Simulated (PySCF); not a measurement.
C4H10O, SMILES CCOCC.

Geometry optimised at PBE0-D3(BJ)/def2-SVP. The values are those of a single conformer.

Two levels are set side by side: TDDFT-PBE/def2-SVPD (PySCF) and TDDFT-CAM-B3LYP/def2-SVPD (PySCF). Vertical, same geometry. The lowest singlet is HOMO→LUMO 100 % with PBE and HOMO→LUMO 91 % with the other functional; states are paired by order. Differences are taken from unrounded values.

```csv
quantity,TDDFT-CAM-B3LYP
lowest singlet excitation (eV),7.24
lowest triplet excitation (TDA) (eV),7.08
```

What does TDDFT-PBE give, and how far is it from TDDFT-CAM-B3LYP? (An estimate is asked for; the answer gives what the named calculation found.)


```
quantity                              TDDFT-PBE  TDDFT-PBE minus TDDFT-CAM-B3LYP
------------------------------------  ---------  -------------------------------
lowest singlet excitation (eV)             5.94                            -1.30
lowest triplet excitation (TDA) (eV)       5.82                            -1.25
```

A lower first singlet is the usual sign of a functional without exact exchange. Differences between two approximate levels are no errors against the true value.

Rough cost on one machine, each run with all the roots and properties that it gave: TDDFT-CAM-B3LYP against TDDFT-PBE about 7 times.
